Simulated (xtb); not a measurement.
Someone meant to run GFN2-xTB with ALPB(water) in xtb 6.7.1 on O (SMILES [O+]), charge +1, quartet.

Here is a job for xtb.
```
$ xtb mol.xyz --gfn 2 --chrg 1 --uhf 3 --alpb water --json

# file mol.xyz
2

O     0.00000000    0.00000000    0.00000000
O     0.00000000    0.00000000    0.00000000
```

The log (banner, timings and long lists left out):

```
   ID    Z sym.   atoms
    1    8 O      1, 2

           -------------------------------------------------
          |                Calculation Setup                |
           -------------------------------------------------

########################################################################
[ERROR] Program stopped due to fatal error
-3- Some atoms in the start geometry are *very* close
-2- XTB REFUSES TO CONTINUE WITH THIS CALCULATION!
-1- Found *very* short distance of  0.000E+00 for O1-O2
########################################################################
```

Task: Find the mistake and give the fix.

Result: The line of atom 1 was pasted twice. The program stops before any SCF cycle: `-1- Found *very* short distance of  0.000E+00 for O1-O2`. Mend: delete the second copy.
```diff
 # file mol.xyz
-2
+1
-O     0.00000000    0.00000000    0.00000000
```
The mended run converges to -3.08986 Eh.
